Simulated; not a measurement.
**Telling isomers of CH9BSi2 apart by their spectra**

These gas-phase data were calculated for one isomer of CH9BSi2 at PBE-D3(BJ)/def2-SVP (harmonic, unscaled wavenumbers; equilibrium rotational constants with average atomic masses):

| Quantity | Value |
| --- | --- |
| rotational constants | 5.701, 2.928, 2.171 GHz |
| all wavenumbers above 1500 cm⁻¹ | 3006, 2579, 2491, 2185, 2179, 2168, 2167, 2161, 2155 |
| dipole moment | 0.70 D (PBE0/def2-TZVPD) |

Candidates:

(1) `BC([SiH3])[SiH3]`, a singlet
(2) `BC[SiH2][SiH3]`, a singlet

**Question.** Which structure fits?

**Answer.** Candidate (1). 6 modes lie between 2000 and 2380 cm⁻¹, one for each Si–H bond, while (2) has 5.

The same quantities for all candidates:

```tsv
	rotational constants (GHz)	wavenumbers above 1500 cm⁻¹	dipole (D)	E above the lowest, PBE-D3(BJ)/def2-SVP (kcal/mol)
(1)	5.701, 2.928, 2.171	3006, 2579, 2491, 2185, 2179, 2168, 2167, 2161, 2155	0.70	1.1
(2)	11.67, 1.839, 1.694	3075, 2997, 2588, 2501, 2172, 2171, 2162, 2158, 2151	0.99	0.0
```

Harmonic stretches to hydrogen usually lie a few per cent above observed fundamentals. Each candidate is one conformer. Programs: an electronic-structure code.

Timing: 6 timed runs behind this (inputs of 13 atoms) needed 15 s to 4.2 min of wall time each (median 77 s), on 2 threads of Intel Xeon at 2.5 GHz (Skylake/Cascade Lake). The hosts were shared, so the times are rough. The program was a development build.
